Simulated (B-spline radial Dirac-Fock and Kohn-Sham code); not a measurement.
## Relativistic shifts of the levels of Np³⁺

System: neptunium as Np³⁺ in the configuration [Rn] 5f4.

Both columns are ΔSCF binding energies of the configuration average from a radial finite-basis atomic code: non-relativistic Hartree-Fock with a point nucleus, and Dirac-Fock with a finite nucleus and the Coulomb interaction alone, averaged over the two j levels with weights 2j+1.

```
shell  Hartree-Fock (eV)  Dirac-Fock (eV)  shift (eV)  shift (%)
   1s           103367.6         119459.2   +16091.52     +15.57
   2s            18123.0          22570.0    +4446.97     +24.54
   2p            17514.7          19046.3    +1531.64      +8.74
   3s             4656.6           5801.6    +1144.94     +24.59
   3p             4359.2           4798.0     +438.75     +10.06
   3d             3809.5           3778.5      -30.96      -0.81
   4s             1233.4           1544.5     +311.10     +25.22
   4p             1094.6           1207.8     +113.19     +10.34
   4d              837.4            824.5      -12.82      -1.53
   4f              479.4            439.3      -40.05      -8.35
   5s              300.8            375.1      +74.34     +24.72
   5p              244.5            267.0      +22.44      +9.18
   5d              144.7            137.9       -6.80      -4.70
   5f              38.38            31.00       -7.37     -19.21
   6s              67.48            81.69      +14.21     +21.06
   6p              49.24            52.33       +3.09      +6.27
```

Relativity binds 1s, 2s, 2p, 3s, 3p, 4s, 4p, 5s, 5p, 6s, 6p more strongly, among those listed most of all 4s in relative terms, and 3d, 4d, 4f, 5d, 5f more weakly, because the contracted s and p shells screen the nucleus better.

Values without a named source are computed, but for edge energies of neutral atoms, which are taken from tables.
